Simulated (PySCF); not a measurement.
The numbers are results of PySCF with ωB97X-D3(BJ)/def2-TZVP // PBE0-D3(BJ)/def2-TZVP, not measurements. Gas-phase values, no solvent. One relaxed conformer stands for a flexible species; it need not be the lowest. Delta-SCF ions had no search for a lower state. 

Reference species (SMILES): `O=S(=O)(O)[OH2+]` (not the most basic site) (charge +1, multiplicity 1).

```
Quantity                                    Value
---------------------------------------  --------
HOMO–LUMO gap                            13.90 eV
vertical ionisation energy (Delta-SCF)   19.01 eV
hole reorganisation energy (four-point)  1.958 eV
```

Changed species: `O=S(O)(O)=[OH+]` (O–S–O–H torsion -40°, O–S–O–H torsion -40°) (proton added at O1; the reference has proton added at O4).

Problem. What does the change do to the HOMO–LUMO gap, vertical ionisation energy (Delta-SCF) and hole reorganisation energy (four-point)?

Solution. the HOMO–LUMO gap rises by 1.66 eV, to 15.56 eV; the vertical ionisation energy (Delta-SCF) increases by 0.24 eV, to 19.25 eV; the hole reorganisation energy (four-point) rises by 0.348 eV, to 2.306 eV.
